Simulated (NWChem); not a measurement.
System: AlNH6; SMILES of its parts N.[AlH3]

Here is an NWChem input.

```
start job
memory heap 200 mb stack 900 mb global 1100 mb
geometry units angstroms noautosym nocenter noautoz
  Al     0.000000     0.000000    -0.811390
  H      1.119960     1.119960    -1.069760
  H      0.409934    -1.529894    -1.069760
  H     -1.529894     0.409934    -1.069760
  N      0.000000     0.000000     1.278369
  H     -0.672614    -0.672614     1.647618
  H     -0.246194     0.918808     1.647618
  H      0.918808    -0.246194     1.647618
end
basis spherical
  Al library cc-pvdz
  H library cc-pvdz
  N library cc-pvdz
end
dft
  xc b3lyp
  iterations 150
end
property
  shielding 4 1 2 5 6
end
task dft property
```

Parts of the log:

```
             Northwest Computational Chemistry Package (NWChem) 7.3.0
             --------------------------------------------------------

                             Geometry "geometry" -> ""
                             -------------------------

 Output coordinates in angstroms (scale by  1.889725989 to convert to a.u.)

  No.       Tag          Charge          X              Y              Z
 ---- ---------------- ---------- -------------- -------------- --------------
    1 Al                  13.0000     0.00000000     0.00000000    -0.81139000
    2 H                    1.0000     1.11996000     1.11996000    -1.06976000
    3 H                    1.0000     0.40993400    -1.52989400    -1.06976000
    4 H                    1.0000    -1.52989400     0.40993400    -1.06976000
    5 N                    7.0000     0.00000000     0.00000000     1.27836900
    6 H                    1.0000    -0.67261400    -0.67261400     1.64761800
    7 H                    1.0000    -0.24619400     0.91880800     1.64761800
    8 H                    1.0000     0.91880800    -0.24619400     1.64761800

 Effective nuclear repulsion energy (a.u.)      61.5564388566

                              NWChem Property Module
                              ----------------------

  itol2e modified to match energy
  convergence criterion.

                                 NWChem DFT Module
                                 -----------------

 Summary of "ao basis" -> "ao basis" (spherical)
 ------------------------------------------------------------------------------
       Tag                 Description            Shells   Functions and Types
 ---------------- ------------------------------  ------  ---------------------
 Al                         cc-pvdz                  8       18   4s3p1d
 H                          cc-pvdz                  3        5   2s1p
 N                          cc-pvdz                  6       14   3s2p1d

  itol2e modified to match energy
  convergence criterion.

            General Information
            -------------------
          SCF calculation type: DFT
          Wavefunction type:  closed shell.
          No. of atoms     :     8
          No. of electrons :    26
           Alpha electrons :    13
            Beta electrons :    13
          Charge           :     0
          Spin multiplicity:     1
          Use of symmetry is: off; symmetry adaption is: off
          Maximum number of iterations: 150
          AO basis - number of functions:    62
                     number of shells:    32
          Convergence on energy requested:  1.00D-07
          Convergence on density requested:  1.00D-05
          Convergence on gradient requested:  5.00D-04

              XC Information
              --------------
                         B3LYP Method XC Potential
                     Hartree-Fock (Exact) Exchange  0.200
                        Slater Exchange Functional  0.800 local
                    Becke 1988 Exchange Functional  0.720 non-local
              Lee-Yang-Parr Correlation Functional  0.810
                  VWN I RPA Correlation Functional  0.190 local

             Grid Information
             ----------------
          Grid used for XC integration:  fine
          Radial quadrature: Mura-Knowles
          Angular quadrature: Lebedev.
          Tag              B.-S. Rad. Rad. Pts. Rad. Cut. Ang. Pts.
          ---              ---------- --------- --------- ---------
          Al                  1.25      123          10.0       770
          H                   0.35       60          11.0       590
          N                   0.65       70           9.0       590
          Grid pruning is: on
          Number of quadrature shells:   553
          Spatial weights used:  Erf1

      Superposition of Atomic Density Guess
      -------------------------------------

 Sum of atomic energies:        -299.17029023

      Non-variational initial energy
      ------------------------------

 Total energy =    -299.853714
 1-e energy   =    -535.079945
 2-e energy   =     173.669793
 HOMO         =      -0.352362
 LUMO         =       0.029008

   convergence    iter        energy       DeltaE   RMS-Dens  Diis-err
 ---------------- ----- ----------------- --------- --------- ---------
 d= 0,ls=0.0,diis     1   -300.7991670986 -3.62D+02  6.28D-03  1.68D-01
 d= 0,ls=0.0,diis     2   -300.8204787970 -2.13D-02  1.19D-03  8.49D-03
 d= 0,ls=0.0,diis     3   -300.8211714152 -6.93D-04  5.78D-04  2.47D-03
 d= 0,ls=0.0,diis     4   -300.8213946471 -2.23D-04  1.62D-04  4.75D-04
 d= 0,ls=0.0,diis     5   -300.8214460488 -5.14D-05  2.68D-05  1.57D-06
 d= 0,ls=0.0,diis     6   -300.8214463534 -3.05D-07  4.38D-06  6.29D-08
 d= 0,ls=0.0,diis     7   -300.8214463666 -1.32D-08  3.32D-07  1.45D-10

         Total DFT energy =     -300.821446366605
      One electron energy =     -537.155260319853
           Coulomb energy =      202.588488668488
    Exchange-Corr. energy =      -27.811113571818
 Nuclear repulsion energy =       61.556438856579

 Numeric. integr. density =       26.000000419819

                       DFT Final Molecular Orbital Analysis
                       ------------------------------------

 Vector   11  Occ=2.000000D+00  E=-3.346679D-01
              MO Center= -2.7D-07, -2.8D-07, -5.1D-01, r^2= 3.2D+00
   Bfn.  Coefficient  Atom+Function         Bfn.  Coefficient  Atom+Function
  ----- ------------  ---------------      ----- ------------  ---------------
    39      0.319220  5 N  pz                 3      0.289862  1 Al s
    42      0.224522  5 N  pz                36     -0.213892  5 N  s
    19      0.187522  2 H  s                 24      0.187522  3 H  s
    29      0.187522  4 H  s                  4      0.132187  1 Al s
    10     -0.128300  1 Al pz                20      0.105403  2 H  s

 Vector   12  Occ=2.000000D+00  E=-2.626759D-01
              MO Center= -4.3D-01, -4.3D-01, -9.9D-01, r^2= 2.7D+00
   Bfn.  Coefficient  Atom+Function         Bfn.  Coefficient  Atom+Function
  ----- ------------  ---------------      ----- ------------  ---------------
    24      0.316015  3 H  s                 29     -0.315916  4 H  s
    25      0.202148  3 H  s                 30     -0.202085  4 H  s
     8      0.198978  1 Al px                 9     -0.199085  1 Al py
    11      0.119018  1 Al px                12     -0.119082  1 Al py
    18     -0.069687  1 Al d  2              53      0.039693  7 H  s

 Vector   13  Occ=2.000000D+00  E=-2.626759D-01
              MO Center=  4.3D-01,  4.3D-01, -9.9D-01, r^2= 2.7D+00
   Bfn.  Coefficient  Atom+Function         Bfn.  Coefficient  Atom+Function
  ----- ------------  ---------------      ----- ------------  ---------------
    19      0.364846  2 H  s                 20      0.233384  2 H  s
     8      0.199085  1 Al px                 9      0.198978  1 Al py
    24     -0.182337  3 H  s                 29     -0.182508  4 H  s
    11      0.119082  1 Al px                12      0.119018  1 Al py
    25     -0.116637  3 H  s                 30     -0.116746  4 H  s

 Vector   14  Occ=0.000000D+00  E=-9.243986D-03
              MO Center= -3.9D-07, -3.9D-07,  8.0D-01, r^2= 5.6D+00
   Bfn.  Coefficient  Atom+Function         Bfn.  Coefficient  Atom+Function
  ----- ------------  ---------------      ----- ------------  ---------------
    36      1.083400  5 N  s                 13     -0.504415  1 Al pz
    49     -0.435660  6 H  s                 54     -0.435660  7 H  s
    59     -0.435660  8 H  s                 35      0.186273  5 N  s
    10     -0.143806  1 Al pz                 3      0.102438  1 Al s
    42      0.099329  5 N  pz                48     -0.080282  6 H  s

 Vector   15  Occ=0.000000D+00  E= 6.066800D-02
              MO Center=  2.3D-06,  2.4D-06, -7.9D-01, r^2= 6.9D+00
   Bfn.  Coefficient  Atom+Function         Bfn.  Coefficient  Atom+Function
  ----- ------------  ---------------      ----- ------------  ---------------
    13      1.009319  1 Al pz                36      0.673589  5 N  s
    49     -0.589367  6 H  s                 54     -0.589372  7 H  s
    59     -0.589372  8 H  s                 42      0.374799  5 N  pz
     4     -0.340356  1 Al s                 20      0.308578  2 H  s
    25      0.308573  3 H  s                 30      0.308573  4 H  s

 Vector   16  Occ=0.000000D+00  E= 6.752788D-02
              MO Center= -4.5D-01, -4.5D-01,  6.2D-01, r^2= 5.9D+00
   Bfn.  Coefficient  Atom+Function         Bfn.  Coefficient  Atom+Function
  ----- ------------  ---------------      ----- ------------  ---------------
    49      0.957036  6 H  s                 11     -0.732986  1 Al px
    12     -0.732252  1 Al py                20      0.709705  2 H  s
    54     -0.478101  7 H  s                 59     -0.478931  8 H  s
    40      0.413518  5 N  px                41      0.413104  5 N  py
    25     -0.354549  3 H  s                 30     -0.355165  4 H  s

     Multipole analysis of the density
     ---------------------------------

     L   x y z        total         alpha         beta         nuclear
     -   - - -        -----         -----         ----         -------
     0   0 0 0     -0.000000    -13.000000    -13.000000     26.000000

     1   1 0 0      0.000001      0.000000      0.000000      0.000000
     1   0 1 0      0.000001      0.000000      0.000000      0.000000
     1   0 0 1      2.186888      0.966750      0.966750      0.253388

     2   2 0 0    -18.889852    -18.587138    -18.587138     18.284425
     2   1 1 0     -0.000002      0.000001      0.000001     -0.000004
     2   1 0 1     -0.000000     -0.000000     -0.000000      0.000000
     2   0 2 0    -18.889852    -18.587138    -18.587138     18.284425
     2   0 1 1     -0.000000     -0.000000     -0.000000      0.000000
     2   0 0 2    -13.180557    -62.968964    -62.968964    112.757371

          -----------------------------------------
          Chemical Shielding Tensors (GIAO, in ppm)
          -----------------------------------------

                                NWChem CPHF Module
                                ------------------

  scftype          =     RHF
  nclosed          =       13
  nopen            =        0
  variables        =      637
  # of vectors     =        3
  tolerance        = 0.10D-03
  level shift      = 0.00D+00
  max iterations   =       50
  max subspace     =       30

 SCF residual:    3.7938679278426907E-006

Iterative solution of linear equations
  No. of variables      637
  No. of equations        3
  Maximum subspace       30
        Iterations       50
       Convergence  1.0D-04

   iter   nsub   residual    time
   ----  ------  --------  ---------
     1      3    2.41D-01      23.6
     2      6    7.64D-03      26.5
     3      9    3.48D-04      29.4
     4     12    1.10D-05      32.2

      Atom:    1  Al
        Diamagnetic
    793.8575      0.0000     -0.0000
      0.0000    793.8575     -0.0000
     -0.0000     -0.0000    802.4068

        Paramagnetic
   -314.1122      0.0000      0.0000
      0.0000   -314.1122      0.0000
      0.0000      0.0000   -307.1847

        Total Shielding Tensor
    479.7452      0.0000      0.0000
      0.0000    479.7452      0.0000
      0.0000      0.0000    495.2221

           isotropic =     484.9042
          anisotropy =      15.4768

          Principal Components and Axis System
                 1           2           3
              495.2221    479.7453    479.7452

      1         0.0000      0.7057      0.7085
      2         0.0000      0.7085     -0.7057
      3         1.0000     -0.0000      0.0000

      Atom:    2  H
        Diamagnetic
     30.1201      5.1974     -1.9045
      5.1974     30.1201     -1.9045
     -1.9045     -1.9045     27.4839

        Paramagnetic
     -2.5070     -2.2211      0.5827
     -2.2211     -2.5070      0.5827
      0.5827      0.5827     -0.4547

        Total Shielding Tensor
     27.6131      2.9763     -1.3218
      2.9763     27.6131     -1.3218
     -1.3218     -1.3218     27.0293

           isotropic =      27.4185
          anisotropy =       5.9581

          Principal Components and Axis System
                 1           2           3
               31.3905     26.2281     24.6368

      1         0.6499      0.2786      0.7071
      2         0.6499      0.2786     -0.7071
      3        -0.3939      0.9191      0.0000

      Atom:    3  N
        Diamagnetic
    299.3840     -0.0000     -0.0000
     -0.0000    299.3840     -0.0000
     -0.0000     -0.0000    306.3121

        Paramagnetic
    -49.4516     -0.0000      0.0000
     -0.0000    -49.4516      0.0000
      0.0000      0.0000    -72.1195

        Total Shielding Tensor
    249.9324     -0.0000      0.0000
     -0.0000    249.9324      0.0000
      0.0000      0.0000    234.1927

           isotropic =     244.6858
          anisotropy =       7.8698

          Principal Components and Axis System
                 1           2           3
              249.9324    249.9323    234.1927

      1        -0.7065      0.7077     -0.0000
      2         0.7077      0.7065     -0.0000
      3         0.0000      0.0000      1.0000

      Atom:    4  H
        Diamagnetic
     28.7442      6.5992     -4.3788
      6.5992     28.7442     -4.3788
     -4.3788     -4.3788     28.0917

        Paramagnetic
      2.0719     -0.4430      0.8067
     -0.4430      2.0719      0.8067
      0.8067      0.8067     -0.1299

        Total Shielding Tensor
     30.8162      6.1561     -3.5721
      6.1561     30.8162     -3.5721
     -3.5721     -3.5721     27.9618

           isotropic =      29.8647
          anisotropy =      14.0567

          Principal Components and Axis System
                 1           2           3
               39.2358     25.6983     24.6600

      1         0.6453      0.2891      0.7071
      2         0.6453      0.2891     -0.7071
      3        -0.4089      0.9126      0.0000
```

Level: B3LYP/cc-pVDZ, GIAO. Geometry: optimised at B3LYP/6-31G* (spherical d). The output numbers the shielded atoms by their place in the input's list. The printed shielding anisotropy is the first printed principal value minus the mean of the other two.
